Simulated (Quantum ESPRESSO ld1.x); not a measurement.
The run below uses ld1.x (Quantum ESPRESSO 7.5).

```
 &input
    atom='At',
    iswitch=1,
    rel=2,
    dft='REVPBE',
    config='[Xe] 4f14 5d10 6s1.75 6p3.25',
    rel_dist='energy',
    verbosity='high',
    lsmall=.true.,
    prefix='ld1',
    max_out_wfc=37,
    file_charge='ld1.rho',
 /
```

Command: `OMP_NUM_THREADS=1 ld1.x < ld1.in > ld1.out`

It prints (banner and zero overlaps left out):

```
     Program LD1 v.7.5 starts

     --------------------------- All-electron run ----------------------------

     dirac relativistic calculation

     atomic number is 85.00
     dft =REVPBE   lsd =0 sic =0 latt =0  beta=0.20 tr2=1.0E-14
     Exchange-correlation= REVPBE
                           (   1   4   4   4   0   0   0)
     mesh =2131 r(mesh) =  99.22091 a.u. xmin = -8.00 dx = 0.00800
     1 Ry =  13.60569312 eV, c = 137.03599908

     n l j   nl                  e(Ry)          e(Ha)          e(eV)
     Spin orbit split results
     1 0 0.5 1S 1( 2.00)   -7039.658624481   -3519.829312241 -95779.4349353
     2 0 0.5 2S 1( 2.00)   -1276.091803743    -638.045901872 -17362.1134785
     2 1 0.5 2P 1( 2.00)   -1226.899394806    -613.449697403 -16692.8166585
     2 1 1.5 2P 1( 4.00)   -1035.755492475    -517.877746237 -14092.1713811
     3 0 0.5 3S 1( 2.00)    -312.338838040    -156.169419020  -4249.5863808
     3 1 0.5 3P 1( 2.00)    -290.131158355    -145.065579178  -3947.4355060
     3 1 1.5 3P 1( 4.00)    -247.038379846    -123.519189923  -3361.1283858
     4 0 0.5 4S 1( 2.00)     -74.614628766     -37.307314383  -1015.1837415
     4 1 0.5 4P 1( 2.00)     -64.881572212     -32.440786106   -882.7587609
     4 1 1.5 4P 1( 4.00)     -54.121206719     -27.060603359   -736.3565301
     3 2 1.5 3D 1( 4.00)    -211.033788104    -105.516894052  -2871.2609595
     3 2 2.5 3D 1( 6.00)    -201.975928332    -100.987964166  -2748.0224991
     5 0 0.5 5S 1( 2.00)     -15.033316898      -7.516658449   -204.5386963
     5 1 0.5 5P 1( 2.00)     -11.561559664      -5.780779832   -157.3030328
     5 1 1.5 5P 1( 4.00)      -9.371500949      -4.685750474   -127.5057660
     4 2 1.5 4D 1( 4.00)     -38.388579659     -19.194289829   -522.3032343
     4 2 2.5 4D 1( 6.00)     -36.382684956     -18.191342478   -495.0116465
     4 3 2.5 4F 1( 6.00)     -15.884252470      -7.942126235   -216.1162646
     4 3 3.5 4F 1( 8.00)     -15.406957847      -7.703478924   -209.6223404
     5 2 1.5 5D 1( 4.00)      -4.441325896      -2.220662948    -60.4273172
     5 2 2.5 5D 1( 6.00)      -4.152243780      -2.076121890    -56.4941546
     6 0 0.5 6S 1( 1.75)      -2.704931225      -1.352465613    -36.8024642
     6 1 0.5 6P 1( 2.00)      -1.877380941      -0.938690471    -25.5430690
     6 1 1.5 6P 1( 1.25)      -1.601339402      -0.800669701    -21.7873325
     Averaged results
     1 0     1S 1( 2.00)   -7039.658624481   -3519.829312241 -95779.4349353
     2 0     2S 1( 2.00)   -1276.091803743    -638.045901872 -17362.1134785
     2 1     2P 1( 6.00)   -1099.470126585    -549.735063293 -14959.0531402
     3 0     3S 1( 2.00)    -312.338838040    -156.169419020  -4249.5863808
     3 1     3P 1( 6.00)    -261.402639349    -130.701319675  -3556.5640925
     4 0     4S 1( 2.00)     -74.614628766     -37.307314383  -1015.1837415
     4 1     4P 1( 6.00)     -57.707995216     -28.853997608   -785.1572737
     3 2     3D 1(10.00)    -205.599072241    -102.799536120  -2797.3178833
     5 0     5S 1( 2.00)     -15.033316898      -7.516658449   -204.5386963
     5 1     5P 1( 6.00)     -10.101520520      -5.050760260   -137.4381883
     4 2     4D 1(10.00)     -37.185042837     -18.592521419   -505.9282816
     4 3     4F 1(14.00)     -15.611512685      -7.805756343   -212.4054508
     5 2     5D 1(10.00)      -4.267876626      -2.133938313    -58.0674197
     6 0     6S 1( 1.75)      -2.704931225      -1.352465613    -36.8024642
     6 1     6P 1( 3.25)      -1.693353248      -0.846676624    -23.0392446

     final scf error:  8.5E-15 reached in  33 iterations

     Etot =  -45853.996737 Ry,  -22926.998369 Ha, -623875.408068 eV

     Ekin =   54163.925971 Ry,   27081.962986 Ha,  736937.755105 eV
     Encl = -116589.339991 Ry,  -58294.669996 Ha,-1586278.781331 eV
     Eh   =   17402.577740 Ry,    8701.288870 Ha,  236774.132274 eV
     Exc  =    -831.160457 Ry,    -415.580229 Ha,  -11308.514116 eV

     normalization and overlap integrals

     s(1S/1S) =  1.000000  <r> =   0.0153  <r2> =    0.0003  r(max) =   0.0093
     LC norm =  0.89370955 + SC norm =  0.10629045 =  1.00000000
     s(2S/2S) =  1.000000  <r> =   0.0636  <r2> =    0.0048  r(max) =   0.0542
     LC norm =  0.97533424 + SC norm =  0.02466576 =  1.00000000
     s(2P/2P) =  1.000000  <r> =   0.0520  <r2> =    0.0034  r(max) =   0.0400
     LC norm =  0.97524478 + SC norm =  0.02475522 =  1.00000000
     s(2P/2P) =  1.000000  <r> =   0.0613  <r2> =    0.0046  r(max) =   0.0477
     LC norm =  0.97846747 + SC norm =  0.02153253 =  1.00000000
     s(3S/3S) =  1.000000  <r> =   0.1652  <r2> =    0.0314  r(max) =   0.1534
     LC norm =  0.99164724 + SC norm =  0.00835276 =  1.00000000
     s(3P/3P) =  1.000000  <r> =   0.1559  <r2> =    0.0284  r(max) =   0.1428
     LC norm =  0.99170321 + SC norm =  0.00829679 =  1.00000000
     s(3P/3P) =  1.000000  <r> =   0.1728  <r2> =    0.0347  r(max) =   0.1584
     LC norm =  0.99264337 + SC norm =  0.00735663 =  1.00000000
     s(4S/4S) =  1.000000  <r> =   0.3630  <r2> =    0.1489  r(max) =   0.3442
     LC norm =  0.99707619 + SC norm =  0.00292381 =  1.00000000
     s(4P/4P) =  1.000000  <r> =   0.3632  <r2> =    0.1503  r(max) =   0.3414
     LC norm =  0.99717581 + SC norm =  0.00282419 =  1.00000000
     s(4P/4P) =  1.000000  <r> =   0.3982  <r2> =    0.1802  r(max) =   0.3728
     LC norm =  0.99753763 + SC norm =  0.00246237 =  1.00000000
     s(3D/3D) =  1.000000  <r> =   0.1498  <r2> =    0.0263  r(max) =   0.1236
     LC norm =  0.99275427 + SC norm =  0.00724573 =  1.00000000
     s(3D/3D) =  1.000000  <r> =   0.1549  <r2> =    0.0280  r(max) =   0.1276
     LC norm =  0.99300060 + SC norm =  0.00699940 =  1.00000000
     s(5S/5S) =  1.000000  <r> =   0.7893  <r2> =    0.6974  r(max) =   0.7359
     LC norm =  0.99916488 + SC norm =  0.00083512 =  1.00000000
     s(5P/5P) =  1.000000  <r> =   0.8348  <r2> =    0.7842  r(max) =   0.7659
     LC norm =  0.99925427 + SC norm =  0.00074573 =  1.00000000
     s(5P/5P) =  1.000000  <r> =   0.9202  <r2> =    0.9528  r(max) =   0.8431
     LC norm =  0.99937076 + SC norm =  0.00062924 =  1.00000000
     s(4D/4D) =  1.000000  <r> =   0.4000  <r2> =    0.1847  r(max) =   0.3640
     LC norm =  0.99774218 + SC norm =  0.00225782 =  1.00000000
     s(4D/4D) =  1.000000  <r> =   0.4110  <r2> =    0.1947  r(max) =   0.3728
     LC norm =  0.99783369 + SC norm =  0.00216631 =  1.00000000
     s(4F/4F) =  1.000000  <r> =   0.4149  <r2> =    0.2044  r(max) =   0.3254
     LC norm =  0.99818661 + SC norm =  0.00181339 =  1.00000000
     s(4F/4F) =  1.000000  <r> =   0.4208  <r2> =    0.2101  r(max) =   0.3307
     LC norm =  0.99822395 + SC norm =  0.00177605 =  1.00000000
     s(5D/5D) =  1.000000  <r> =   1.0985  <r2> =    1.3830  r(max) =   0.9506
     LC norm =  0.99955687 + SC norm =  0.00044313 =  1.00000000
     s(5D/5D) =  1.000000  <r> =   1.1345  <r2> =    1.4759  r(max) =   0.9737
     LC norm =  0.99958233 + SC norm =  0.00041767 =  1.00000000
     s(6S/6S) =  1.000000  <r> =   1.8893  <r2> =    3.9952  r(max) =   1.6910
     LC norm =  0.99983755 + SC norm =  0.00016245 =  1.00000000
     s(6P/6P) =  1.000000  <r> =   2.1846  <r2> =    5.3718  r(max) =   1.9220
     LC norm =  0.99988046 + SC norm =  0.00011954 =  1.00000000
     s(6P/6P) =  1.000000  <r> =   2.4337  <r2> =    6.6615  r(max) =   2.1326
     LC norm =  0.99990351 + SC norm =  0.00009649 =  1.00000000

     LC charge = 82.38967753 + SC charge =  0.61032247 = 83.00000000

     ------------------------ End of All-electron run ------------------------
```

Run on one thread of a shared host, so times are rough (Intel(R) Xeon(R) Processor @ 2.60GHz): 0.8 s of CPU time, 0.83 s wall, 33 iterations on 2131 mesh points.
